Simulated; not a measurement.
The rutherfordium ion Rf48+, 56 electrons, occupied as [Xe] 6s2 (not the ground configuration). Method: scalar-relativistic Kohn-Sham, SCAN, spin-unpolarised, spherical densities, finite nucleus; meta-GGA in the generalised Kohn-Sham scheme; Fermi nuclear charge, rms radius 5.95 fm (estimated from 0.836 A^(1/3) + 0.57 fm); computed with a radial shooting solver on a logarithmic mesh with Libxc functionals.

X-ray form factor f0, the Fourier transform of the density (f0(0) = 56):

| sin(theta)/lambda (1/angstrom) | f0 (electrons) |
|---|---|
| 0.05 | 55.909 |
| 0.1 | 55.639 |
| 0.15 | 55.195 |
| 0.2 | 54.588 |
| 0.25 | 53.830 |
| 0.3 | 52.938 |
| 0.4 | 50.820 |
| 0.5 | 48.388 |
| 0.6 | 45.792 |
| 0.8 | 40.598 |
| 1 | 35.892 |
| 1.25 | 30.973 |
| 1.5 | 27.013 |
| 2 | 21.205 |

The run behind this needed 0.19 s of wall time on one thread (processor not recorded).
